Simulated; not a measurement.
These are B3LYP-D3(BJ)/def2-TZVP values and carry that method's errors. In this run the bonds changed from the drawn structure [CH2]C([CH2])=O. No frequencies were computed at this level; a stability line speaks of the orbitals, not of the geometry.

Input:
```yaml
crystal:
  periodic: [false, false, false]
  atoms:
    - { symbol: C, position_ang: [-1.422919, 0.190222, -0.00912] }
    - { symbol: C, position_ang: [0.00785, 0.562196, -0.238139] }
    - { symbol: C, position_ang: [1.040564, -0.420309, 0.17181] }
    - { symbol: O, position_ang: [0.297421, 1.633661, -0.742562] }
    - { symbol: H, position_ang: [-1.534575, 0.154427, 1.115101] }
    - { symbol: H, position_ang: [-1.537161, -0.866246, -0.318304] }
    - { symbol: H, position_ang: [1.158724, -1.271667, -0.495726] }
    - { symbol: H, position_ang: [1.990096, 0.017717, 0.516939] }
basis:
  gaussian: { orbitals: def2-tzvp }
hamiltonian:
  xc: b3lyp
  dispersion: d3bj
relax:
  max_steps: 150
```

Output:

```
Functional definition: B3LYP
867 factors; their error is unknown
mean field evaluation 1: about -5214.1945 eV, gradient 5.4e1 eV
mean field evaluation 2: about -5182.9362 eV, gradient 1.2e2 eV
mean field evaluation 4: about -5218.7994 eV, gradient 2.2e1 eV
mean field evaluation 8: about -5220.3123 eV, gradient 1.3e-1 eV
mean field evaluation 16: about -5220.3023 eV, gradient 7.6e-3 eV
mean field -5220.30227000 eV, -191.8425699744 hartree, gradient 4.4e-5 eV, S^2 0.000000; 0 other end points of the search recorded, 0 dependent functions left out
reference -5220.30249820 eV, -191.8425783607 hartree; 15, 15 occupied and 133, 133 virtual orbitals, 867 factors
relax step   1: F+E_penalty+E_count = -5220.52735547 eV  Δ(F+E_penalty+E_count) = +0.000e0 eV  max|allowed force component| = 3.117e0 eV/Å  Δτ_max = 0.0000 Å  (33 SCF iters, accepted)
these checks for a lower state are left out or cut short: starts, cluster_reference, orbital_swaps, neighbouring_geometries, increment
867 factors; their error is unknown
mean field -5221.39373865 eV, -191.8826807075 hartree, gradient 1.5e-5 eV, S^2 0.000000; 0 other end points of the search recorded, 0 dependent functions left out
reference -5221.39396629 eV, -191.8826890734 hartree; 15, 15 occupied and 133, 133 virtual orbitals, 867 factors
relax step   2: F+E_penalty+E_count = -5221.61693204 eV  Δ(F+E_penalty+E_count) = -1.090e0 eV  max|allowed force component| = 2.235e0 eV/Å  Δτ_max = 0.1946 Å  (42 SCF iters, accepted)
these checks for a lower state are left out or cut short: starts, cluster_reference, orbital_swaps, neighbouring_geometries, increment
867 factors; their error is unknown
mean field evaluation 32: about -5221.6095 eV, gradient 1.1e1 eV
mean field -5222.09058725 eV, -191.9082894212 hartree, gradient 1.0e-5 eV, S^2 0.000000; 0 other end points of the search recorded, 0 dependent functions left out
reference -5222.09081382 eV, -191.9082977474 hartree; 15, 15 occupied and 133, 133 virtual orbitals, 867 factors
relax step   3: F+E_penalty+E_count = -5222.31704947 eV  Δ(F+E_penalty+E_count) = -7.001e-1 eV  max|allowed force component| = 2.009e0 eV/Å  Δτ_max = 0.1999 Å  (41 SCF iters, accepted)
these checks for a lower state are left out or cut short: starts, cluster_reference, orbital_swaps, neighbouring_geometries, increment
867 factors; their error is unknown
mean field -5222.71806022 eV, -191.9313486275 hartree, gradient 2.2e-5 eV, S^2 0.000000; 0 other end points of the search recorded, 0 dependent functions left out
reference -5222.71828162 eV, -191.9313567641 hartree; 15, 15 occupied and 133, 133 virtual orbitals, 867 factors
relax step   4: F+E_penalty+E_count = -5222.93213279 eV  Δ(F+E_penalty+E_count) = -6.151e-1 eV  max|allowed force component| = 1.148e0 eV/Å  Δτ_max = 0.1947 Å  (37 SCF iters, accepted)
these checks for a lower state are left out or cut short: starts, cluster_reference, orbital_swaps, neighbouring_geometries, increment
867 factors; their error is unknown
mean field -5223.09109837 eV, -191.9450575266 hartree, gradient 7.2e-6 eV, S^2 0.000000; 0 other end points of the search recorded, 0 dependent functions left out
reference -5223.09131544 eV, -191.9450655040 hartree; 15, 15 occupied and 133, 133 virtual orbitals, 867 factors
relax step   5: F+E_penalty+E_count = -5223.30161476 eV  Δ(F+E_penalty+E_count) = -3.695e-1 eV  max|allowed force component| = 2.244e0 eV/Å  Δτ_max = 0.1948 Å  (37 SCF iters, accepted)
these checks for a lower state are left out or cut short: starts, cluster_reference, orbital_swaps, neighbouring_geometries, increment
867 factors; their error is unknown
mean field -5223.22402931 eV, -191.9499426489 hartree, gradient 1.3e-5 eV, S^2 0.000000; 0 other end points of the search recorded, 0 dependent functions left out
reference -5223.22424754 eV, -191.9499506686 hartree; 15, 15 occupied and 133, 133 virtual orbitals, 867 factors
relax step   6: F+E_penalty+E_count = -5223.43382719 eV  Δ(F+E_penalty+E_count) = -1.322e-1 eV  max|allowed force component| = 1.859e0 eV/Å  Δτ_max = 0.1831 Å  (39 SCF iters, accepted)
these checks for a lower state are left out or cut short: starts, cluster_reference, orbital_swaps, neighbouring_geometries, increment
867 factors; their error is unknown
mean field evaluation 64: about -5222.3764 eV, gradient 1.9e1 eV
mean field -5223.47657926 eV, -191.9592236881 hartree, gradient 6.4e-6 eV, S^2 0.000000; 0 other end points of the search recorded, 0 dependent functions left out
reference -5223.47679835 eV, -191.9592317395 hartree; 15, 15 occupied and 133, 133 virtual orbitals, 867 factors
relax step   7: F+E_penalty+E_count = -5223.68544989 eV  Δ(F+E_penalty+E_count) = -2.516e-1 eV  max|allowed force component| = 5.939e-1 eV/Å  Δτ_max = 0.1999 Å  (38 SCF iters, accepted)
these checks for a lower state are left out or cut short: starts, cluster_reference, orbital_swaps, neighbouring_geometries, increment
867 factors; their error is unknown
mean field -5223.42889092 eV, -191.9574711742 hartree, gradient 6.4e-6 eV, S^2 0.000000; 0 other end points of the search recorded, 0 dependent functions left out
reference -5223.42911029 eV, -191.9574792358 hartree; 15, 15 occupied and 133, 133 virtual orbitals, 867 factors
relax step   8: F+E_penalty+E_count = -5223.63785603 eV  Δ(F+E_penalty+E_count) = +4.759e-2 eV  max|allowed force component| = 1.769e0 eV/Å  Δτ_max = 0.1646 Å  (37 SCF iters, rejected (line search))
these checks for a lower state are left out or cut short: starts, cluster_reference, orbital_swaps, neighbouring_geometries, increment
867 factors; their error is unknown
mean field -5223.53140274 eV, -191.9612384141 hartree, gradient 1.6e-5 eV, S^2 0.000000; 0 other end points of the search recorded, 0 dependent functions left out
reference -5223.53162260 eV, -191.9612464935 hartree; 15, 15 occupied and 133, 133 virtual orbitals, 867 factors
relax step   9: F+E_penalty+E_count = -5223.74049236 eV  Δ(F+E_penalty+E_count) = -5.504e-2 eV  max|allowed force component| = 2.427e-1 eV/Å  Δτ_max = 0.0803 Å  (31 SCF iters, accepted)
these checks for a lower state are left out or cut short: starts, cluster_reference, orbital_swaps, neighbouring_geometries, increment
867 factors; their error is unknown
mean field -5223.54402211 eV, -191.9617021672 hartree, gradient 1.1e-5 eV, S^2 0.000000; 0 other end points of the search recorded, 0 dependent functions left out
reference -5223.54424152 eV, -191.9617102302 hartree; 15, 15 occupied and 133, 133 virtual orbitals, 867 factors
relax step  10: F+E_penalty+E_count = -5223.75306320 eV  Δ(F+E_penalty+E_count) = -1.257e-2 eV  max|allowed force component| = 5.435e-2 eV/Å  Δτ_max = 0.0737 Å  (32 SCF iters, accepted)
these checks for a lower state are left out or cut short: starts, cluster_reference, orbital_swaps, neighbouring_geometries, increment
867 factors; their error is unknown
mean field evaluation 96: about -5223.5444 eV, gradient 5.4e-1 eV
mean field -5223.54482391 eV, -191.9617316329 hartree, gradient 5.5e-6 eV, S^2 0.000000; 0 other end points of the search recorded, 0 dependent functions left out
reference -5223.54504343 eV, -191.9617397000 hartree; 15, 15 occupied and 133, 133 virtual orbitals, 867 factors
relax step  11: F+E_penalty+E_count = -5223.75380562 eV  Δ(F+E_penalty+E_count) = -7.424e-4 eV  max|allowed force component| = 1.229e-2 eV/Å  Δτ_max = 0.0135 Å  (34 SCF iters, accepted)
these checks for a lower state are left out or cut short: starts, cluster_reference, orbital_swaps, neighbouring_geometries, increment
867 factors; their error is unknown
mean field -5223.54480636 eV, -191.9617309879 hartree, gradient 5.5e-6 eV, S^2 0.000000; 0 other end points of the search recorded, 0 dependent functions left out
reference -5223.54502583 eV, -191.9617390534 hartree; 15, 15 occupied and 133, 133 virtual orbitals, 867 factors
relax step  12: F+E_penalty+E_count = -5223.75382517 eV  Δ(F+E_penalty+E_count) = -1.956e-5 eV  max|allowed force component| = 3.049e-3 eV/Å  Δτ_max = 0.0011 Å  (35 SCF iters, accepted)
867 factors; their error is unknown
mean field evaluation 128: about -5223.5448 eV, gradient 5.3e-4 eV
mean field -5223.54480636 eV, -191.9617309879 hartree, gradient 5.5e-6 eV, S^2 0.000000; 1 other end points of the search recorded, 0 dependent functions left out
reference -5223.54502583 eV, -191.9617390534 hartree; 15, 15 occupied and 133, 133 virtual orbitals, 867 factors
Total energy: -5223.75404464 eV, -191.9694203530 hartree
Atom 0 at    -0.796228    -0.152823     0.232429 Å, force    -0.001700    -0.002233     0.001147 eV/Å
Atom 1 at     0.069576     0.800355    -0.466844 Å, force     0.000182     0.001705     0.000564 eV/Å
Atom 2 at     0.750100    -0.377831     0.077116 Å, force     0.001134    -0.003049     0.000147 eV/Å
Atom 3 at     0.159000     1.828961    -1.066686 Å, force     0.000020     0.000241    -0.000503 eV/Å
Atom 4 at    -1.169239     0.104450     1.217080 Å, force     0.000494     0.000890    -0.000493 eV/Å
Atom 5 at    -1.456147    -0.784980    -0.350461 Å, force     0.000707     0.000619    -0.000366 eV/Å
Atom 6 at     1.077948    -1.153664    -0.605142 Å, force    -0.000316     0.000658    -0.000134 eV/Å
Atom 7 at     1.364991    -0.264467     0.962507 Å, force    -0.000521     0.001170    -0.000362 eV/Å
Dipole moment:    -0.045900    -0.528085     0.307983 e Å
```

Cost: roughly 40 core-seconds.
